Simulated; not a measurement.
The numbers below are computed, except where a source is named.
Sm4+, configuration [Xe] 4f4.

Code: a radial shooting solver on a logarithmic mesh with Libxc functionals. Model: scalar-relativistic Kohn-Sham, PBE, spin-polarised, spherical densities, point nucleus; open shells are filled with parallel spins first (spin-orbit coupling, left out, can overturn this in heavy ions).

Energy parts (hartree):
total: -10424.2886
kinetic: 11144.3384
electron-nucleus: -25269.1508
Hartree: 3934.1026
exchange-correlation: -233.5788

Orbitals (lengths in bohr, moments of r in powers of bohr; r(90%) holds 90 % of the orbital's charge):
orbital  occ.  eigenvalue (hartree)   <1/r>  r(90%)      <r^2>
1s up       1             -1717.345   68.83  0.0411  0.0007047
1s down     1             -1717.345   68.83  0.0411  0.0007047
2s up       1             -282.2463   15.93   0.150    0.01111
2s down     1             -282.2455   15.93   0.150    0.01111
2p up       3             -251.9586   14.95   0.139   0.008919
2p down     3             -251.9581   14.95   0.139   0.008919
3s up       1             -63.43064   5.827   0.374    0.07430
3s down     1             -63.37547   5.831   0.374    0.07421
3p up       3             -53.96464   5.491   0.379    0.07442
3p down     3             -53.90976   5.496   0.379    0.07431
3d up       5             -41.14690   5.211   0.360    0.06283
3d down     5             -41.10467   5.215   0.360    0.06271
4s up       1             -14.20802   2.456   0.828     0.3758
4s down     1             -14.07314   2.456   0.828     0.3757
4p up       3             -11.08409   2.264   0.886     0.4230
4p down     3             -10.94991   2.263   0.886     0.4231
4d up       5              -6.69840   1.996   0.993     0.5088
4d down     5              -6.56561   1.994   0.995     0.5102
4f up       4              -1.95622   1.509    1.40     0.8813
4f down     0              -1.83512   1.491    1.44     0.9244
5s up       1              -3.22986  0.9943    1.91      2.001
5s down     1              -3.16292  0.9817    1.93      2.040
5p up       3              -2.40742  0.8654    2.18      2.577
5p down     3              -2.35745  0.8524    2.21      2.638
5d up       0              -1.36453  0.6466    2.93      4.477
5d down     0              -1.33919  0.6348    2.97      4.612
6s up       0              -1.15074  0.4450    4.07      9.368
6s down     0              -1.13804  0.4412    4.11      9.536

The highest occupied level is 4f up at -53.231 eV. Spin moment in Bohr magnetons: 4.

Timing: the calculation behind this took 0.37 s of wall time on one thread of Arm Neoverse N1. The host was shared, so the time is rough.
